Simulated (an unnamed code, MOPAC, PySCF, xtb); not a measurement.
Pair of molecules: H2O (SMILES O) (first 3 atoms) with C3H6O (SMILES CC(C)=O); geometry from B3LYP-D3(BJ)/def2-TZVP, rigid monomers moved along the line of their centres of mass till H2···O7 is 1.72 Å.
(charge 0, multiplicity 1):
```xyz
13

O     -0.7171     0.5854     0.4508
H     -0.6253    -0.0665     1.1680
H     -0.5881     0.0952    -0.3662
C      0.2708     1.3076     3.3623
C      0.1100    -0.1817     3.5306
C      0.4675    -0.7587     4.8774
O     -0.2938    -0.8948     2.6334
H      1.2158     1.6446     3.7929
H      0.2032     1.5909     2.3144
H     -0.5272     1.8084     3.9188
H      0.1638    -1.8011     4.9356
H      1.5490    -0.6871     5.0231
H      0.0015    -0.1824     5.6796
```

```tsv
level	interaction energy (kcal/mol)
GFN-FF	-7.59
AM1	1.26
PM3	-1.95
PM6	-4.98
GFN2-xTB	-5.64
HF/STO-3G (no counterpoise)	-4.01
HF/3-21G (no counterpoise)	-10.76
HF/6-31G*	-2.83
PBE/def2-TZVPPD	-5.54
BP86/6-31G* (no counterpoise)	-6.97
r2SCAN/def2-TZVPPD	-6.36
r2SCAN-D4/def2-TZVPPD	-6.69
B3LYP/6-311+G** (no counterpoise)	-5.45
PBE0/def2-TZVPPD	-5.73
PBE0-D4/def2-TZVPPD	-6.61
MP2/6-31G*	-3.12
MP2/aug-cc-pVDZ	-4.59
SCS-MP2/aug-cc-pVDZ	-3.52
CCSD/aug-cc-pVDZ	-4.08
CCSD(T)/aug-cc-pVDZ	-4.49
```

The rows run from -10.76 (HF/3-21G (no counterpoise)) to 1.26 kcal/mol (AM1). In aug-cc-pVDZ the value moves MP2 -4.59, CCSD -4.08, CCSD(T) -4.49, a shift of 0.10 from MP2 to CCSD(T). The dispersion term adds -0.33 in r2SCAN-D4, -0.88 in PBE0-D4. The 3 functionals in def2-TZVPPD without D3 or D4 span 0.83, from r2SCAN to PBE.

Counterpoise-corrected where a basis set is named; no monomer relaxation. Rows marked so take none.

Correlated levels freeze the cores. Rows in 3-21G, 6-311+G**, 6-31G*, STO-3G carry no dispersion term and start afresh at each structure (6-31G* with six Cartesian d functions). MP2/6-31G* freezes PySCF's default core. The state that AM1, PM3, PM6 reach isn't checked.

Run with the unnamed code (Gaussian orbitals); MOPAC for AM1, PM3, PM6 (differences of heats of formation); PySCF for 3-21G rows, 6-311+G** rows, 6-31G* rows, STO-3G rows, the dispersion terms; xtb for the GFN methods. Each number belongs to the level named beside it.

The unnamed code is an electronic-structure program.
